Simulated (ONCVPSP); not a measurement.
Cutoff test, holmium, ONCV

ONCVPSP 4.0.1 input, shortened (lines: element, Z, core and valence counts, functional; n l f; lmax; l rc ep ncon nbas qcut; lloc lpopt rc5 dvloc0; l nproj debl; icmod fcfact rcfact), PBE, scalar-relativistic:

```
  Ho 67.00    9    5        4      upf
    1    0    2.00
    2    0    2.00
    2    1    6.00
    3    0    2.00
    3    1    6.00
    3    2   10.00
    4    0    2.00
    4    1    6.00
    4    2   10.00
    4    3   11.00
    5    0    2.00
    5    1    6.00
    5    2    0.50
    6    0    1.50
    3
    0    2.50    0.00    4    8    3.70
    1    2.30    0.00    3    7    7.50
    2    2.85    0.00    3    8    2.90
    3    1.30    0.00    3    8   14.60
    4    5    1.15    1.00
    0    2    1.40
    1    2    1.10
    2    2    1.10
    3    2    0.70
    2    0.55    1.10
```

**Question.** For each optimised wave give the share of its norm inside rc, the residual kinetic energy above qcut (Ha) and the cutoffs (Ha) for errors of 10, 1, 0.1 and 0.01 mHa per electron.

**Answer.**

```json
{"wave": "5s", "norm inside rc": "0.988", "residual KE": "5.5e-06", "10 mHa": "3.4", "1 mHa": "4.6", "0.1 mHa": "5.5", "0.01 mHa": "7.1"}
{"wave": "6s", "norm inside rc": "0.111", "residual KE": "9.8e-05", "10 mHa": "2.4", "1 mHa": "3.6", "0.1 mHa": "6.7", "0.01 mHa": "32.4"}
{"wave": "5p", "norm inside rc": "0.911", "residual KE": "3.9e-09", "10 mHa": "5.7", "1 mHa": "13.0", "0.1 mHa": "17.7", "0.01 mHa": "21.0"}
{"wave": "p projector 2", "norm inside rc": "0.096", "residual KE": "1.8e-09", "10 mHa": "4.9", "1 mHa": "8.0", "0.1 mHa": "16.4", "0.01 mHa": "20.1"}
{"wave": "5d", "norm inside rc": "0.405", "residual KE": "5.6e-03", "10 mHa": "3.8", "1 mHa": "13.7", "0.1 mHa": "36.1", "0.01 mHa": "73.3"}
{"wave": "d projector 2", "norm inside rc": "0.167", "residual KE": "4.0e-02", "10 mHa": "5.4", "1 mHa": "12.0", "0.1 mHa": "34.8", "0.01 mHa": "44.2"}
{"wave": "4f", "norm inside rc": "0.851", "residual KE": "5.9e-05", "10 mHa": "74.5", "1 mHa": "85.9", "0.1 mHa": "97.0", "0.01 mHa": "not reached"}
{"wave": "f projector 2", "norm inside rc": "0.029", "residual KE": "6.3e-08", "10 mHa": "58.1", "1 mHa": "72.4", "0.1 mHa": "83.9", "0.01 mHa": "92.4"}
```

The occupied waves need 86 Ha and 97 Ha for 1 and 0.1 mHa. Note: no bound ghost flagged; GHOST(+) flagged for s at 1.03 eV, d at 193.0 eV. Tests left out (the all-electron energies of this program are off by 10 to 40 meV for near-neutral 4f atoms).

Time and hardware: the ONCVPSP run behind this took 6.9 s of wall time on one thread (processor not recorded).
